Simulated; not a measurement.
Problem. All-electron atom: Bh7+ in [Rn] 5f14 (the NIST ground configuration). All-electron calculation, Dirac Kohn-Sham, LDA (Slater exchange, Perdew-Wang correlation), spin-unpolarised, spherical densities, point nucleus. Program: a radial shooting solver on a logarithmic mesh with Libxc functionals. Some entries of the table are withheld. Estimate them.

orbital,occ.,eigenvalue (eV),<r> (bohr)
1s1/2,2,-170130.9,0.01063
2s1/2,2,-33883.78,0.04376
2p1/2,2,-32793.02,0.03452
2p3/2,4,-24381.59,0.04707
3s1/2,2,-9013.150,0.1154
3p1/2,2,-8525.750,(1)
3p3/2,4,-6512.387,(2)
3d3/2,4,-5804.422,(3)
3d5/2,6,-5442.340,(4)
4s1/2,2,-2562.368,0.2481
4p1/2,2,-2335.382,0.2445
4p3/2,4,-1772.244,0.2862
4d3/2,4,-1433.158,0.2782
4d5/2,6,-1338.365,0.2896
4f5/2,6,-891.6461,0.2696
4f7/2,8,-864.3117,0.2750
5s1/2,2,-694.4952,0.4956
5p1/2,2,-597.3818,0.5071
5p3/2,4,-441.5985,0.5919
5d3/2,4,-304.4116,0.6341
5d5/2,6,-281.9543,0.6610
6s1/2,2,-183.5890,1.039
6p1/2,2,-151.1492,1.120
5f5/2,6,-124.3728,0.8097
6p3/2,4,-120.8793,1.325
5f7/2,8,-120.1958,0.8293
6d3/2,0,-82.5127,1.603
6d5/2,0,-79.3452,1.665
7s1/2,0,-73.9898,2.104

Solution. 
(1) 3p1/2 <r> (bohr): 0.1074
(2) 3p3/2 <r> (bohr): 0.1298
(3) 3d3/2 <r> (bohr): 0.1109
(4) 3d5/2 <r> (bohr): 0.1171

The calculation behind this took 0.3 s (wall time) on one thread (processor not recorded).
